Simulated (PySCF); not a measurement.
Rows and methods have been separated. Pair them.

Compound: Al(IMe)F3, C5H8AlF3N2.
SMILES: `Cn1cc[n+](C)[c-]1->[Al]([F])([F])[F]`

The closed-shell ground state was solved 3 times with PySCF (density fitting, gas phase), always in the pcSseg-1 (pcSseg-2 on Al) basis (253 functions), with these functionals: B3LYP, PBE and PBE0. Isolated species at its PBE0-D3(BJ)/def2-SVP geometry (one conformer only).

```csv
row,total energy (Eh),HOMO (eV),LUMO (eV),dipole (D)
P,-847.0746,-7.81,-0.92,9.13
Q,-846.2472,-6.94,-1.66,9.00
R,-846.2868,-8.05,-0.71,9.19
```

Q: Which functional belongs to which row?

A: P = B3LYP, Q = PBE, R = PBE0. By rising HOMO–LUMO gap: PBE (GGA) 5.28 eV; B3LYP (global hybrid, 20 % exact exchange) 6.89 eV; PBE0 (global hybrid, 25 % exact exchange) 7.34 eV. Total energies of different functionals aren't bounds to one another; each is stationary for its own functional.

Cost: 3 timed runs behind this (inputs of 19 atoms) took 34 to 44 s of wall time each, on 2 threads of Intel Xeon 6975P-C. The hosts were shared, so the times are rough.
